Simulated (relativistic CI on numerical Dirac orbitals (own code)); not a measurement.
Calculated levels, Fm⁵²⁺

Method of calculation: Dirac-Coulomb-Breit CI, separate exchange-only KLI orbitals for each configuration, model QED, unscaled Slater integrals (own radial code, finite nucleus).

Configuration list (outside the closed core [Ar] 3d10): 4s2 4p6 4d10 4f2, 4s2 4p6 4d9 4f3, 4s2 4p5 4d10 4f3, 4s2 4p6 4d10 4f 5s, 4s2 4p6 4d10 4f 5p, 4s 4p6 4d10 4f3, 4s2 4p6 4d10 5s2, 4s2 4p6 4d9 4f2 5s, 4s2 4p6 4d10 4f 5d, 4s2 4p6 4d10 5s 5p, 4s2 4p6 4d9 4f 5s2, 4s2 4p6 4d10 5p2, 4s2 4p6 4d10 5s 5d, 4s2 4p6 4d9 4f2 5p, 4s2 4p6 4d10 4f 5f, 4p6 4d10 4f4. Levels of other configurations are missing.

The lowest level is 4s2 4p6 4d10 4f2 3H_4, with 79 % of that term; Hund's rules for 4s2 4p6 4d10 4f2 give 3H with J = 4, in agreement.

```tsv
No.	Configuration	Term	J	E (cm⁻¹)	%	Next component (%)	Lifetime (s)
1	4s2 4p6 4d10 4f2	3H	4	0	79	19 1G	
2	4s2 4p6 4d10 4f2	3F	2	43452	68	28 1D	4.68e+01
3	4s2 4p6 4d10 4f2	3P	0	159453	73	27 1S	9.36e-02
4	4s2 4p6 4d10 4f2	3H	5	189997	100		6.99e-06
5	4s2 4p6 4d10 4f2	1G	4	212056	43	39 3F	2.09e-05
6	4s2 4p6 4d10 4f2	3F	3	215380	100		1.07e-05
7	4s2 4p6 4d10 4f2	1I	6	266351	63	37 3H	2.73e-04
8	4s2 4p6 4d10 4f2	3P	2	272454	50	25 1D	1.19e-05
9	4s2 4p6 4d10 4f2	3P	1	304778	100		1.77e-05
10	4s2 4p6 4d10 4f2	3H	6	410504	63	37 1I	5.78e-06
11	4s2 4p6 4d10 4f2	3F	4	413199	59	38 1G	5.50e-06
12	4s2 4p6 4d10 4f2	1D	2	478410	47	46 3P	5.14e-06
13	4s2 4p6 4d10 4f2	1S	0	600043	73	27 3P	2.72e-06
14	4d9 4f3(4I°)	5H°	4	2664295	25	21 3G°	3.53e-10
15	4d9 4f3(4I°)	5H°	3	2671250	38	23 5G°	5.98e-10
16	4d9 4f3(4I°)	5G°	2	2680464	70	26 3F°	5.67e-10
17	4d9 4f3(2H°)	3H°	5	2689780	22	22 5I°	4.05e-10
18	4d9 4f3(4I°)	3L°	7	2711373	35	20 3K°	1.25e-08
19	4d9 4f3(4I°)	3K°	6	2711819	24	22 3I°	1.06e-08
20	4d9 4f3(2D°)	3D°	2	2715468	28	17 3P°	3.26e-10
21	4d9 4f3(2D°)	3P°	1	2732014	25	24 5D°	2.47e-10
22	4d9 4f3(2D°)	3G°	4	2751474	26	19 3F°	2.37e-09
23	4d9 4f3(2D°)	3F°	3	2767851	25	22 3D°	8.95e-10
24	4d9 4f3(4G°)	5D°	0	2784475	57	38 3P°	1.02e-09
25	4d9 4f3(4G°)	5G°	3	2826786	24	21 3F°	5.44e-10
26	4d9 4f3(4G°)	5H°	5	2832945	23	19 3H°	1.35e-09
27	4d9 4f3(4I°)	5H°	5	2840074	29	16 3G°	8.99e-10
28	4d9 4f3(4G°)	5D°	1	2841950	23	22 3P°	2.90e-10
29	4d9 4f3(2F°)	3D°	2	2852508	20	17 5F°	7.76e-10
30	4d9 4f3(4I°)	5G°	4	2856771	22	17 5H°	2.16e-10
31	4d9 4f3(2K°)	3H°	4	2860554	28	17 3F°	2.66e-10
32	4d9 4f3(4I°)	5I°	6	2862243	37	26 5H°	2.00e-10
33	4d9 4f3(4F°)	5D°	3	2863834	28	20 5F°	2.29e-10
34	4d9 4f3(4I°)	5L°	8	2866340	48	28 3L°	8.70e-06
35	4d9 4f3(4I°)	5G°	3	2866791	40	22 3G°	9.65e-11
36	4d9 4f3(2K°)	3H°	4	2870011	26	24 5G°	2.79e-10
37	4d9 4f3(4I°)	5K°	7	2875963	42	16 3I°	2.91e-09
38	4d9 4f3(4I°)	3I°	5	2888712	31	24 3G°	2.86e-10
39	4d9 4f3(4G°)	5D°	2	2894359	33	20 5P°	1.05e-10
40	4d9 4f3(2G°)	3F°	3	2899757	33	20 3D°	8.26e-11
41	4d9 4f3(2K°)	3H°	4	2902557	27	22 1G°	1.81e-10
42	4d9 4f3(4F°)	5G°	5	2904779	30	22 3H°	3.77e-10
43	4d9 4f3(2K°)	3M°	9	2905741	32	24 5L°	
44	4d9 4f3(2G°)	3H°	6	2907807	32	21 3K°	6.85e-10
45	4d9 4f3(4F°)	3F°	2	2910871	27	17 5S°	2.30e-10
```

Energies count from the lowest computed level; ° marks odd parity; lifetimes are radiative, by E1, M1, E2, M2 decay to levels of this space only; some are left blank where a channel outside the calculation adds to the decay or the decay crosses a small, uncertain gap. Percentages are summed over parent terms; the parents shown are those of the largest component, closed shells are left out there.

The mean weight of the leading LS term, summed over parents, in these 45 levels is 43 %, and that of the leading jj configuration (from the same eigenvectors) 92 %, so jj coupling describes them better and the LS labels are nominal.

At this charge energies of transitions that change n are usually good to better than 1 %, and those within a shell (Δn = 0) to a few per cent.

LS names give the leading component of a level, which can be under half, so a name can repeat, a term be missing and a line seem to break the LS rules.

Time and hardware: the calculation behind this took 1.1 s on one thread (processor not recorded).
